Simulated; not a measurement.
Results of a calculation; reference values are marked as such.
Dispersion coefficients C6 (hartree bohr^6) between ground-configuration atoms and ions, from the Casimir-Polder integral (3/pi) of alpha_A(iw) alpha_B(iw). Level of theory: scalar-relativistic Kohn-Sham, LDA (Slater exchange, Perdew-Wang correlation), spin-unpolarised, spherical densities, finite nucleus; Fermi nuclear charge, rms radius of each element as measured or else 0.836 A^(1/3) + 0.57 fm (a radial shooting solver on a logarithmic mesh with Libxc functionals). Response by self-consistent Sternheimer equations with the Hartree and adiabatic LDA kernel, the relativistic mass of each level held fixed and spin-orbit coupling left out. For heavy and open-shell atoms this level of theory can miss by tens of per cent.

C6,S,Cm3+,Ne3+,Md,Os,Bk+,Ru+
S,150.1,,,,,,
Cm3+,85.77,61.97,,,,,
Ne3+,7.349,5.882,0.5832,,,,
Md,428.8,223.0,18.56,1417,,,
Os,288.3,161.0,13.76,867.4,564.3,,
Bk+,259.7,146.2,12.61,808.3,514.9,475.3,
Ru+,125.3,78.08,6.977,349.5,239.4,216.8,107.9

Static polarisabilities (bohr^3): S ([Ne] 3s2 3p4) 21.61, Cm3+ ([Rn] 5f7) 8.687, Ne3+ ([He] 2s2 2p3) 0.6345, Md ([Rn] 5f13 7s2) 105.2, Os ([Xe] 4f14 5d6 6s2) 49.90, Bk+ ([Rn] 5f9 7s1) 52.01, Ru+ ([Kr] 4d7) 16.79. The combination rule 2 Ca Cb / ((alpha_b/alpha_a) Ca + (alpha_a/alpha_b) Cb) gives 6.449 for Ne3+-Ru+, against 6.977 from the integral.

Time and hardware: 7 timed runs behind this took 0.12 to 0.96 s of wall time each (median 0.73 s), on one thread (processor not recorded).
